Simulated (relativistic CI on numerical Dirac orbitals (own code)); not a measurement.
## Am16+: q coefficients

Computed by Dirac-Coulomb-Breit CI, KLI orbitals optimised for each configuration, derivatives by finite differences, unscaled Slater integrals, QED left out (own radial code, finite nucleus).

Configuration list (outside the closed core [Xe] 4f14): 5d10 6s, 5d10 6p, 5d10 5f, 5d10 6d, 5d9 6s 5f, 5d10 6f, 5d9 6s2, 5d9 5f2. Levels of other configurations are missing.

With x = (α/α₀)² − 1 an excitation energy changes as ω = ω₀ + qx; K = 2q/ω₀ is the relative enhancement. Terms are leading LS components, so labels can repeat.

Lowest level 5d10 6s 2S_1/2.

```tsv
Level	ω₀ (cm⁻¹)	q (cm⁻¹)	K
5d10 6p 2P°_1/2	215904	55870	0.518
5d10 5f 2F°_5/2	229410	391600	3.41
5d10 5f 2F°_7/2	243827	403100	3.31
5d10 6p 2P°_3/2	388247	306400	1.58
5d10 6d 2D_3/2	719055	319200	0.888
5d10 6d 2D_5/2	746646	283400	0.759
5d9 6s2 2D_5/2	769121	-352000	-0.915
5d9 6s2 2D_3/2	857789	-329800	-0.769
5d9 6s 5f 4P°_1/2	933852	-20790	-0.0445
5d9 6s 5f 4P°_3/2	943723	-16840	-0.0357
5d9 6s 5f 2P°_1/2	957249	-11030	-0.023
5d9 6s 5f 4P°_5/2	961129	-13250	-0.0276
5d9 6s 5f 4H°_11/2	965836	-19240	-0.0398
```

At this charge transitions that keep the count of f electrons are usually good to a few per cent. Levels that differ in their count of f electrons can be misplaced by several ten thousand cm⁻¹, since the correlation energy of f electrons is missing or only estimated; rates across such gaps can be off by orders of magnitude.
